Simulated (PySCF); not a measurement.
Labels have come off several samples. The candidates:

A. `FC1=C(C(F)(F)F)CC1`
B. `C1[C@@H](C)N1`
C. SMILES CN1CC1
D. `InChI=1S/C3H7N/c1-3-4-2/h3H,1-2H3/b4-3-`

Spectrum 1. ¹³C{¹H} NMR (computed): δ 26.5 (CH2), 25.0 (CH), 22.9 (CH3).

Spectrum 2. ¹³C{¹H} NMR (computed): δ 48.3 (CH3), 27.8 (CH2).

Spectrum 3. ¹³C{¹H} NMR (computed): δ 168.1 (CH), 37.4 (CH3), 17.1 (CH3).

Spectrum 4. ¹³C{¹H} NMR (computed): δ 158.8 (C, dq, J = 428.4, 5.6 Hz), 123.3 (C, qd, J = 332.2, 3.8 Hz), 111.8 (C, qd, J = 42.6, 10.8 Hz), 32.5 (CH2, d, J = 14.8 Hz), 19.4 (CH2, dq, J = 17.7, 1.9 Hz).

PySCF 2.14.0 with density-fitted response routines calculation with PBE0-D3(BJ)/def2-SVP structure, PBE0/pcSseg-1 with gauge-including orbitals and spin–spin couplings from B3LYP/pcJ-1 (spin–dipole term left out of most H,H and C,H couplings); no relativistic terms, a single conformation, no solvent model, rapidly exchanging positions averaged.

δ = σ(ref) − σ, references computed at the same level: TMS for ¹³C. One-bond C–F couplings are unscaled and too large by tens of Hz. Shifts are as computed. Against solution values, carbons near 30 ppm lie about +2 ppm off and those near 130 ppm about +5 ppm. Of 1211 compounds with measured shifts, 218 miss one by over three times the rms of a fit or turn the order of signals round; such compounds aren't used in these exercises.

**Question.** Which spectrum belongs to which compound?

**Answer.** 1–B, 2–C, 3–D, 4–A.

- Spectrum 1 (B): 3 ¹³C signals; δC 26.5 is an aziridine ring carbon; δC 25.0 is an aziridine ring carbon.
- Spectrum 2 (C): 2 ¹³C signals; δC 48.3 is a methyl carbon bonded to N; δC 27.8 is an aziridine ring carbon.
- Spectrum 3 (D): 3 ¹³C signals; δC 37.4 is a methyl carbon bonded to N; δC 17.1 is a methyl carbon.
- Spectrum 4 (A): 5 ¹³C signals; δC 158.8 is a fully substituted alkene carbon; δC 123.3 is a CF3 carbon.

Wall time of the runs with 11 to 13 atoms in the input: PBE0/pcSseg-1 NMR shielding (4 runs), 5.3 to 32 s each; B3LYP/pcJ-1 indirect spin-spin coupling (4 runs), 11 s to 1.7 min each. They ran on one thread of Arm Neoverse V1 (where recorded). Each time covers all that its run computed. Some hosts were shared with other jobs.
